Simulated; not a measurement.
All-electron atom: Os7+ in [Kr] 4d10 4f14 5s2 5p5 5d2 (not the ground configuration).

All-electron calculation, scalar-relativistic Kohn-Sham, LDA (Slater exchange, Perdew-Wang correlation), spin-polarised, spherical densities, finite nucleus; open shells are filled with parallel spins first (spin-orbit coupling, left out, can overturn this in heavy ions); Fermi nuclear charge, rms radius 5.4126 fm. Program: a radial shooting solver on a logarithmic mesh with Libxc functionals.

Energy parts (eV):
| part | energy |
|---|---|
| total | -468790.12 |
| kinetic | 519279.16 |
| electron-nucleus | -1154849.37 |
| Hartree | 175620.45 |
| exchange-correlation | -8840.36 |

Orbitals (lengths in bohr, moments of r in powers of bohr; r(max) is where P^2 peaks):
orbital,occ.,eigenvalue (eV),r(max)
1s up,1,-73889.00,0.01104
1s down,1,-73888.86,0.01104
2s up,1,-12956.11,0.06345
2s down,1,-12955.85,0.06345
2p up,3,-11303.14,0.05220
2p down,3,-11302.88,0.05220
3s up,1,-3092.942,0.1789
3s down,1,-3092.767,0.1789
3p up,3,-2607.348,0.1775
3p down,3,-2607.158,0.1775
3d up,5,-2062.956,0.1444
3d down,5,-2062.726,0.1444
4s up,1,-732.3785,0.4049
4s down,1,-732.0339,0.4049
4p up,3,-572.9376,0.4252
4p down,3,-572.5730,0.4252
4d up,5,-374.6594,0.4345
4d down,5,-374.2150,0.4345
4f up,7,-153.8846,0.4044
4f down,7,-153.2007,0.4041
5s up,1,-190.9306,0.9057
5s down,1,-188.5533,0.9028
5p up,3,-147.9716,1.010
5p down,2,-145.2935,1.006
5d up,2,-95.8249,1.220
5d down,0,-93.0261,1.218

The highest occupied level is 5d up at -95.825 eV. Spin moment in Bohr magnetons: 3. The spin density at the nucleus is -16.43 e/bohr^3 (1s -1.75, 2s -0.75, 3s 0.30, 4s 0.47, 5s -14.69). The electron density at the nucleus is 1.782e+06 e/bohr^3 (large components only). The density falls to 0.001 e/bohr^3 at r = 2.69 bohr. Summed over all electrons, <r^2> = 23.76 bohr^2, which gives a Langevin (diamagnetic) susceptibility term of -18.8 x 10^-6 cm^3/mol.

The calculation behind this took 0.23 s (wall time) on one thread (processor not recorded).
